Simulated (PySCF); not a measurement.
CH7AlO2Si, SMILES [OH][Al]([SiH2]C)[OH].

The structure is a stationary point at PBE0-D3(BJ)/def2-SVP. The structure was generated by enumeration; whether it is a known compound was not checked. The values are those of a single conformer.

Two levels are set side by side: TDDFT-PBE/def2-SVPD (PySCF) and TDDFT-B3LYP/def2-SVPD (PySCF). Vertical, same geometry. The lowest singlet is HOMO→LUMO+1 96 % with PBE and HOMO→LUMO 97 % with the other functional; states are paired by order. Differences are taken from unrounded values.

```csv
quantity,TDDFT-PBE
lowest singlet excitation (eV),5.68
lowest triplet excitation (TDA) (eV),4.68
first bright state (f over 0.05) (eV),5.68
its oscillator strength,0.16
```

Q: These are the TDDFT-PBE values. What does TDDFT-B3LYP give? (Estimate from the structure and the level; the computed values follow.)

A: 
| quantity | TDDFT-B3LYP | TDDFT-PBE minus TDDFT-B3LYP |
|---|---|---|
| lowest singlet excitation (eV) | 6.10 | -0.42 |
| lowest triplet excitation (TDA) (eV) | 4.93 | -0.25 |
| first bright state (f over 0.05) (eV) | 6.10 | -0.42 |
| its oscillator strength | 0.20 | -0.03 |

A lower first singlet is the usual sign of a functional without exact exchange. Differences between two approximate levels are no errors against the true value.

Rough cost on one machine, each run with all the roots and properties that it gave: TDDFT-B3LYP against TDDFT-PBE about 3 times.
